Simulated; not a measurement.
The numbers below are computed, except where a source is named.
Correlation energies from several functionals, in hartree. Species: Tl3+ [Xe] 4f14 5d10; Tc2+ [Kr] 4d5; Fr+ [Rn]; Am [Rn] 5f7 7s2; Te+ [Kr] 4d10 5s2 5p3. Level of theory: non-relativistic Kohn-Sham, exchange-only LDA, spin-polarised, spherical densities, point nucleus (a radial shooting solver on a logarithmic mesh with Libxc functionals). Every spin shell is full or empty, so the densities are truly spherical. Functionals are evaluated on that one density, not self-consistently.

functional     Tl3+     Tc2+      Fr+       Am      Te+
PW92        -8.3050  -3.8566  -9.0583  -10.013  -4.8937
PZ          -8.3118  -3.8485  -9.0690  -10.017  -4.8905
Wigner      -4.2505  -2.0890  -4.6563  -5.0412  -2.6601
Chachiyo    -8.2162  -3.7998  -8.9619  -9.9019  -4.8288
LYP         -4.3060  -2.0246  -4.6945  -5.1559  -2.5806
P86         -5.4852  -2.3822  -6.0209  -6.6984  -3.0982
PW91        -5.2472  -2.2805  -5.7450  -6.3918  -2.9527
AM05        -7.8328  -3.5837  -8.5465  -9.4674  -4.5636
TPSS        -4.8882  -2.1033  -5.3555  -5.9657  -2.7317
revTPSS     -4.9259  -2.1293  -5.4001  -6.0141  -2.7644
r2SCAN      -4.9172  -2.1126  -5.4029  -6.0520  -2.7476

Run times: 5 timed runs behind this took 0.27 to 0.49 s of wall time each (median 0.38 s), on one thread (processor not recorded).
